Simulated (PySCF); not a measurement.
Compounds:
1. SMILES O[SiH2]C/C=C(/F)[SiH3], C3H9FOSi2
2. SMILES CN[Si]([SiH3])([SiH3])[SiH3], CH13NSi4
3. `[SiH2]([SiH2]C)N([SiH3])[SiH3]`, CH13NSi4
4. SMILES [SiH3][SiH](OCCC#N)[SiH3], C3H11NOSi3
5. SMILES C=N[Si]([SiH3])([SiH3])C(C)=O, C3H11NOSi3
6. `C/N=C/[SiH]1O[SiH2]O[SiH2]O1`, C2H9NO3Si3

- PBE0/pcSseg-1 with gauge-including orbitals
- coordinates at the GFN2-xTB level
- program: PySCF 2.14
- in vacuum, equivalent nuclei averaged, no relativistic terms, single conformer

Chemical shifts δ = σref − σ; TMS for ¹H (σ = 31.72 ppm) and ¹³C (σ = 186.93 ppm), all at this level. Shifts are as computed. Against solution values, carbons near 30 ppm lie about +3 ppm off and those near 130 ppm about +5 ppm. Of 1309 compounds with measured shifts, 239 miss one by over three times the rms of a fit or turn the order of signals round; such compounds aren't used in these exercises. OH and NH positions are gas-phase values without hydrogen bonding to other molecules.

Question: Which show a ¹H signal below 0.7 ppm from a carbon-bound hydrogen?

Answer: 3 (0.24: hydrogen on a methyl carbon bonded to Si).

Question: Which show a ¹³C signal below 10 ppm?

Answer: 3 (-9.3: methyl carbon bonded to Si).

Question: Which show a ¹³C signal between 100 and 160 ppm?

Answer: 1 (130.4: alkene CH); 4 (120.6: nitrile carbon).

Question: Which give exactly 2 ¹³C signals?

Answer: 6 (δ 178.3, 58.0).

Timing: 6 timed runs behind this (PBE0/pcSseg-1 NMR shielding; inputs of 16 to 19 atoms) took 43 to 76 s of wall time each (median 62 s), on one thread of Arm Neoverse N1 or Arm Neoverse V2. The hosts were shared with other jobs.
